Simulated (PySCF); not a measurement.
**Telling isomers of C5H8O2 apart by NMR**

PySCF calculation with geometry from GFN2-xTB, NMR shieldings at PBE0/pcSseg-1/GIAO and J: B3LYP/pcJ-1 (spin–dipole term left out of most H,H and C,H couplings); fast rotation and ring inversion assumed for equivalent nuclei, relativity neglected, isolated molecule, a single conformation.

δ = σ(ref) − σ, references computed at the same level: TMS for 1H (31.72 ppm) and 13C (186.93 ppm). Multiplet labels drop J under 1 Hz and among equivalent protons, and merge close values. Unscaled 3J(H,H) run several per cent high. Where no couplings were computed, multiplicities follow the n + 1 count of equivalent neighbours, and m marks all less simple cases (inequivalent or close neighbours, rings, F or P nearby). Shifts are as computed. Against solution values, carbons near 30 ppm lie about +3 ppm off and those near 130 ppm about +5 ppm. Of 1211 compounds with measured shifts, 218 miss one by over three times the rms of a fit or turn the order of signals round; such compounds aren't used in these exercises.

(1) Tabulate the signals of `O=C1CCCCO1`, `C=CC(=O)OCC`, `O=C1CCOCC1` and their relative energies.

(2) What is the quickest way to tell C=CC(=O)OCC from O=C1CCOCC1?

(3) What is the quickest way to tell O=C1CCCCO1 from C=CC(=O)OCC?

(4) What is the quickest way to tell O=C1CCCCO1 from O=C1CCOCC1?

Answers

(1) 
```tsv
SMILES	carbon types	δC	δH	E rel. (kcal/mol)
O=C1CCCCO1	1×C 4×CH2	170.4, 71.3, 34.1, 27.2, 25.0	4.48 (m, 2H), 2.52 (dd, 2H), 1.74 (m, 2H), 1.60 (m, 2H)	0.0
C=CC(=O)OCC	1×C 1×CH 2×CH2 1×CH3	172.3, 140.2, 136.7, 63.9, 16.1	6.98 (m, 1H), 6.32 (m, 1H), 6.20 (m, 1H), 4.24 (q, 2H), 1.38 (t, 3H)	14.4
O=C1CCOCC1	1×C 4×CH2	210.0, 73.5, 47.7	4.10 (m, 4H), 2.33 (m, 4H)	15.0
```

Energies are electronic energies at PBE0/pcSseg-1 on these geometries, without zero-point or thermal terms, each for the one conformer computed, which needn't be the lowest.

(2) Count the carbon signals: 5 against 3. The first has a β carbon of a C=C–C=O unit (CH2) at 140.2 ppm, the second a ketone carbonyl carbon (C) at 210.0 ppm. Their most deshielded carbons lie at 172.3 and 210.0 ppm. In the proton spectra the most deshielded non-exchanging signals are 6.98 (m, 1H) and 4.10 (m, 4H).

(3) Both give the same number of carbon signals, but DEPT or the intensities differ. The first has an sp3 CH2 in a ring at 25.0 ppm, the second a β carbon of a C=C–C=O unit (CH2) at 140.2 ppm. Their most deshielded carbons lie at 170.4 and 172.3 ppm. In the proton spectra the most deshielded non-exchanging signals are 4.48 (m, 2H) and 6.98 (m, 1H).

(4) Count the carbon signals: 5 against 3. The first has an ester carbonyl carbon (C) at 170.4 ppm, the second a ketone carbonyl carbon (C) at 210.0 ppm.

Wall-clock times with 15 atoms in the input: PBE0/pcSseg-1 NMR shielding (3 runs), 15 to 25 s each; B3LYP/pcJ-1 indirect spin-spin coupling, 48 s. They ran on one thread of Arm Neoverse V1 (where recorded). The times give a sense of scale, and aren't a controlled comparison. Some hosts were shared, so the times are rough.
